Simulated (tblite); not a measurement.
Species: C5H12OSi3.
Numbering: `[SiH3:1][C:2]([SiH3:3])([SiH3:4])[c:5]1[cH:6][cH:7][cH:8][o:9]1` (hydrogens: H10, H11, H12 on Si1; H13, H14, H15 on Si3; H16, H17, H18 on Si4; H19 on C6; H20 on C7; H21 on C8)

The geometry is computed with GFN2-xTB (gas phase).

Problem. List the bond lengths, angles and torsions at this level.

Solution. 
| bond | length (bohr) |
| --- | --- |
| Si1–C2, C2–Si3, C2–Si4 | 3.611 |
| C2–C5 | 2.790 |
| C5–C6 | 2.582 |
| C6–C7 | 2.679 |
| C7–C8 | 2.566 |
| C8–O9 | 2.553 |
| C5–O9 | 2.554 |
| Si1–H10 and 8 like bonds | 2.767 |
| C6–H19 | 2.023 |
| C7–H20 | 2.024 |
| C8–H21 | 2.025 |

Bonds in one row agree within 0.02 bohr and their mean is given. A selection of angles:
| angle | degrees |
| --- | --- |
| C2–Si1–H10 | 109.7 |
| H10–Si1–H11 | 109.9 |
| H11–Si1–H12 | 108.4 |
| Si1–C2–Si3 | 111.4 |
| Si1–C2–C5 | 107.5 |
| Si3–C2–C5 | 109.3 |
| Si4–C2–C5 | 106.0 |
| C2–Si3–H13 | 110.6 |
| C2–Si4–H17 | 107.8 |
| C2–C5–C6 | 133.4 |
| C2–C5–O9 | 117.1 |
| C6–C5–O9 | 109.4 |
| C5–C6–C7 | 106.5 |
| C5–C6–H19 | 126.6 |
| C7–C6–H19 | 126.9 |
| C6–C7–C8 | 106.1 |
| C6–C7–H20 | 126.9 |
| C8–C7–H20 | 126.9 |
| C7–C8–O9 | 110.1 |
| C7–C8–H21 | 132.5 |
| O9–C8–H21 | 117.4 |
| C5–O9–C8 | 107.8 |

Dihedral angles: Si1–C2–C5–C6 -73° (synclinal). The mirror-image conformer, all signs reversed, is as good.

Si1 (SiH3 silicon) is tetrahedral (angles from 108.4° to 109.9°). The C–C distances run from 1.358 Å (C7–C8, aromatic) to 1.476 Å (C2–C5, drawn single), a spread of 0.118 Å. The 5-membered ring C5–C6–C7–C8–O9 has internal angles of 106.1° to 110.1° (sum 540°, against 540° for a flat polygon); it is planar, 0.00 Å rms from its mean plane, widest ring torsion 0°. Of the pairs four or more bonds apart, Si3···H19 is among the closest relative to their van der Waals radii: 3.27 Å, 99 % of the sum of Bondi's values.

Point group: C1 (no symmetry element, even within 0.4 Å). Its GFN2-xTB frequencies are all real (lowest 21 cm⁻¹).

Wall time of the runs with 21 atoms in the input: GFN2-xTB geometry optimisation, 0.84 s; GFN2-xTB harmonic vibrations run, 1.1 s. They ran on one thread of Arm Neoverse V2. Each time covers all that its run computed. The hosts were shared, so the times are rough.
